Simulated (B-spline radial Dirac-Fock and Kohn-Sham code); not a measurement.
# Form factor and incoherent scattering function of Ir³⁺

System: iridium as Ir³⁺, 1s2 2s2 2p6 3s2 3p6 3d10 4s2 4p6 4d10 4f14 5s2 5p6 5d6, inside a Watson sphere of charge -3 and radius 1.8 Å (a model of the Madelung potential; inside it an electron's potential energy is raised by 24.0 eV).

Input file task.json (cfg lists n, l and occupation; rrms is the nuclear radius in fm):

```json
{"items": [{
  "Z": 77,
  "q": 3,
  "cfg": [[1, 0, 2], [2, 0, 2], [2, 1, 6], [3, 0, 2], [3, 1, 6], [3, 2, 10], [4, 0, 2], [4, 1, 6], [4, 2, 10], [4, 3, 14], [5, 0, 2], [5, 1, 6], [5, 2, 6]],
  "A": 193,
  "rrms": 5.4032,
  "watson": [-3, 1.8],
  "do": ["scatter"],
  "s": [0.0, 0.1, 0.12, 0.14, 0.17, 0.2, 0.25, 0.3, 0.36, 0.44, 0.53, 0.65, 0.78, 0.95, 1.15, 1.39, 1.68, 2.03, 2.46, 2.98, 3.61, 4.37, 5.29],
  "pz": [0, 0.1, 0.14, 0.19, 0.27, 0.38, 0.53, 0.73, 1.0, 1.4, 2.0, 2.8, 3.9, 5.4, 7.5, 10.0, 15.0, 20.0, 28.0, 40.0, 55.0],
  "hv_scatter": [1000, 17479.3, 20000, 30000, 50000, 100000, 200000, 500000]
}]}
```

Command: `python xray_run.py task.json out`

Calculated with a B-spline atomic structure program, using relativistic Hartree-Fock (Dirac-Fock) wave functions, averaged over the configuration. f₀ is the Fourier transform of the spherical electron density, S the Waller-Hartree incoherent function, and s = sin θ/λ.

```tsv
s (Å⁻¹)	f₀	S
0	74.000	0.000
0.1	71.412	2.548
0.12	70.366	3.474
0.14	69.193	4.453
0.17	67.253	5.959
0.2	65.165	7.457
0.25	61.540	9.868
0.3	57.939	12.175
0.36	53.852	14.846
0.44	48.959	18.259
0.53	44.207	21.817
0.65	38.863	25.940
0.78	33.991	29.651
0.95	28.684	33.739
1.15	23.794	37.920
1.39	19.673	42.326
1.68	16.581	46.956
2.03	14.245	51.527
2.46	11.961	55.664
2.98	9.457	59.138
3.61	7.146	62.120
4.37	5.561	64.726
5.29	4.618	66.985
```

f₀ starts at the number of electrons, 74, and has fallen to half at s ≈ 0.70 Å⁻¹. The sum of ⟨r²⟩ over the electrons is 37.29 bohr².
